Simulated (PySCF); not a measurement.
Identify the unknown among the candidates.

All candidates are C6H10O.

* Rotational structure: rotational constants A, B, C: 5.122, 2.024, 1.688 GHz [GFN2-xTB]
* 1H NMR: chemical shifts (computed TMS as zero) by class: 9.91 (1 H), 2.64 (1 H), 2.09 (2 H), 1.71 (2 H), 1.58 (2 H), 1.51 (2 H) ppm [GIAO PBE0/pcSseg-1]
* 13C NMR: chemical shifts (computed TMS as zero) by class: 205.4 (1 C), 54.0 (1 C), 30.6 (2 C), 27.3 (2 C) ppm [GIAO PBE0/pcSseg-1]
* Dipole: 2.90 D [PBE0/def2-SVPD]
* UV, first state: lowest singlet excitation: 4.39 eV (282 nm, f = 0.000) [TDDFT PBE0/def2-SVPD]
* NMR, other nuclei: isotropic shieldings of nuclei other than C and H, by class: -323 (1 O) ppm [GIAO PBE0/pcSseg-1]
* Polarisability: 70.5 au [PBE0/def2-SVPD]
* UV, strongest line: among the 8 lowest singlet transitions: S4 at 7.57 eV (164 nm, f = 0.026) [TDDFT PBE0/def2-SVPD]
* Triplet: lowest triplet excitation (Tamm–Dancoff): 3.76 eV [TDA PBE0/def2-SVPD]

Gas-phase values; electronic properties from PySCF, density fitting. Levels stand in brackets. The structure is a single GFN2-xTB conformer in the gas phase; no vibrational or solvent corrections. Each NMR value is the plain mean over a class of atoms that symmetry, rotation or inversion makes alike.

**Question.** Which candidate is it?
A. `O=CC1CCCC1`
B. `CO[C@@H]1C=C[C@@H]1C`
C. `C[C@H]1C=COCC1`
D. `C=CCC(=C)CO`

**Answer.** A. It is `O=CC1CCCC1`. Numbering: `[O:1]=[CH:2][CH:3]1[CH2:4][CH2:5][CH2:6][CH2:7]1`. Its formula, C6H10O, gives 2 degrees of unsaturation: 1 ring and 1 π bond in the structure found. 6 carbons fall into 4 classes; from least to most shielded: aldehyde carbon [C2] (205.4 ppm), sp3 carbon next to a carbonyl [C3] (54.0 ppm), ring CH2 carbon [C5/C6] (30.6 ppm, 2 C), ring CH2 carbon [C4/C7] (27.3 ppm, 2 C, up to 5.2 ppm apart in this geometry). Hydrogen classes from least to most shielded: 1 H on an aldehyde carbon, C2 (9.91 ppm), 1 H on an sp3 carbon next to a carbonyl, C3 (2.64 ppm), 2 H on 2 ring CH2 carbons, C4/C7 (2.09 ppm, a mean of values up to 1.6 ppm apart in this geometry), 2 H on 2 ring CH2 carbons, C4/C7 (1.71 ppm, a mean of values up to 0.9 ppm apart in this geometry), 2 H on 2 ring CH2 carbons, C5/C6 (1.58 ppm), 2 H on 2 ring CH2 carbons, C5/C6 (1.51 ppm, a mean of values up to 0.7 ppm apart in this geometry). The other shieldings belong to: -323 ppm, aldehyde oxygen [O1]. S1 is mainly HOMO→LUMO (weight 0.98); the largest Löwdin shares of the orbital it empties are 0.56 on the aldehyde oxygen, 0.16 on the aldehyde carbon, 0.11 on the sp3 carbon next to a carbonyl and 0.09 on the formyl hydrogen, of the orbital it fills 0.40 on the aldehyde carbon, 0.34 on the aldehyde oxygen, 0.07 on the sp3 carbon next to a carbonyl and 0.06 on the formyl hydrogen. The optimised geometry has point group C1 and is an asymmetric top.

The others, at the same levels:
- `CO[C@@H]1C=C[C@@H]1C` fails: it has 6 carbon classes against 4; its computed 13C shifts are 155.2 (1 C), 144.8 (1 C), 82.4 (1 C), 58.2 (1 C), 47.6 (1 C), 17.7 (1 C) ppm, 1H shifts are 6.69 (1 H), 6.66 (1 H), 4.25 (1 H), 3.52 (3 H), 3.07 (1 H), 1.16 (3 H) ppm and lowest singlet excitation is 5.98 eV (207 nm, f = 0.002) (against 4.39 eV).
- `C[C@H]1C=COCC1` fails: it has 6 carbon classes against 4; its computed 13C shifts are 151.4 (1 C), 111.3 (1 C), 68.2 (1 C), 35.3 (1 C), 30.3 (1 C), 24.0 (1 C) ppm and 1H shifts are 6.52 (1 H), 4.64 (1 H), 4.30 (1 H), 3.98 (1 H), 2.35 (1 H), 1.57 (1 H), 1.39 (1 H), 1.04 (3 H) ppm.
- `C=CCC(=C)CO` fails: it has 6 carbon classes against 4; its computed 13C shifts are 158.3 (1 C), 146.2 (1 C), 123.9 (1 C), 119.0 (1 C), 68.8 (1 C), 43.4 (1 C) ppm, 1H shifts are 5.93 (1 H), 5.53 (1 H), 5.36 (1 H), 5.25 (1 H), 5.18 (1 H), 4.29 (2 H), 3.13 (2 H), -0.01 (1 H) ppm and lowest singlet excitation is 6.20 eV (200 nm, f = 0.114) (against 4.39 eV).

Each candidate is one conformer, not necessarily the lowest. The conformers computed, where there is a choice (atom-mapped SMILES and torsion angles):
- `[CH3:1][O:2][C@@H:3]1[CH:4]=[CH:5][C@@H:6]1[CH3:7]`: C1–O2–C3–C4 -75°
- `[CH2:1]=[CH:2][CH2:3][C:4](=[CH2:5])[CH2:6][OH:7]`: C1–C2–C3–C4 -111°, C2–C3–C4–C5 -102°, C3–C4–C6–O7 65°, H–O7–C6–C4 59°

The conformers of `O=CC1CCCC1` and `C[C@H]1C=COCC1` aren't listed.

Wall time of the runs with 17 atoms in the input: PBE0/pcSseg-1 NMR shielding (4 runs), 23 to 35 s each; TDDFT PBE0/def2-SVPD (3 runs), 22 to 55 s each. They ran on one thread of various Arm Neoverse and Intel Xeon processors (where recorded). The times give a sense of scale, and aren't a controlled comparison. Some hosts were shared with other jobs, which can slow a run.
